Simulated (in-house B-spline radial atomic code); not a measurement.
# RPA and G0W0 on LC-wPBE: Am+

Configuration [Rn] 5f7 7s1, highest spin, mean-field start LC-wPBE. Computed with an all-electron radial atomic-structure program (B-spline basis): all electrons, scalar-relativistic (spin-free one-electron X2C), finite nucleus, each spin shell either full or empty, empty states to l = 9 with an (l + 1/2)⁻⁴ tail; G0W0 by contour deformation at full frequency.

Without the two-electron picture change, the correlation of inner shells comes somewhat too large for so heavy an element.

RPA overbinds a lone outer s electron by self-correlation, and G0W0 tends to as well.

Command:
```bash
python run_gw.py task.json out
```
Settings (radii: box in bohr, nucleus in fm):
```
Z                        95
electrons                94
configuration            [Rn] 5f7 7s1
hamiltonian              x2c
method                   lc_wpbe
lmax                     9
rms_radius               5.9048
spin_polarised           True
box_radius               23.78
intervals                69
ion_configuration        [Rn] 5f7
```

Cost of the run: 30 s on 1 thread of Arm Neoverse V2, on a shared host.

Energies (hartree):

| term | value |
| --- | --- |
| mean-field total | -30400.34866 |
| Hartree-Fock functional on these orbitals | -30391.55817 |
| direct second order | -9.7842 |
| second-order exchange | 2.4224 |
| SOSEX correction | 2.2746 |

Question: What is the RPA correlation energy, and what remains with SOSEX?

Answer: RPA gives -8.596 hartree (-2.49 eV per electron); RPA + SOSEX gives -6.3214, and the second-order doubles -7.3618 hartree (no singles). SOSEX takes back 26 % of the RPA value.

Quasi-particle levels (eV):

```json
{"level": "7s up", "occupied": "yes", "mean field": "-11.693", "Σx - vxc": "0.69", "Σc": "?", "QP weight": "?", "G0W0": "?"}
{"level": "5f up", "occupied": "yes", "mean field": "-14.400", "Σx - vxc": "-2.19", "Σc": "0.62", "QP weight": "0.897", "G0W0": "-15.970"}
{"level": "6p down", "occupied": "yes", "mean field": "-31.77", "Σx - vxc": "-0.54", "Σc": "-0.75", "QP weight": "0.918", "G0W0": "-33.05"}
{"level": "7s down", "occupied": "no", "mean field": "-5.316", "Σx - vxc": "0.85", "Σc": "-1.30", "QP weight": "0.957", "G0W0": "-5.757"}
```

G0W0 = mean field + (Σx - vxc) + Σc, with Σc (partial-wave tail included) taken at the quasi-particle energy. Only the outer levels were computed. Levels of low weight are left out.

Question: Where does G0W0 put 7s up?

Answer: At -12.172 eV, with Σc = -1.17 eV and a quasi-particle weight of 0.963. The tabulated removal energy is 11.7 ± 0.4 eV (NIST, semi-empirical); the calculation leaves out spin-orbit coupling, Breit and QED terms, and what these don't explain is the method's own error.

Question: What does it cost to remove one electron (to [Rn] 5f7) by differences of total energies, each species on its own start (correlation terms add to the Hartree-Fock functional)?

Answer: LC-wPBE 11.630 eV, Hartree-Fock functional 10.788 eV, + RPA 11.954 eV, + RPA + SOSEX 11.578 eV, + second order 12.356 eV. Tabulated: 11.7 ± 0.4 eV (NIST, semi-empirical); the calculation leaves out spin-orbit coupling, Breit and QED terms, and what these don't explain is the method's own error.
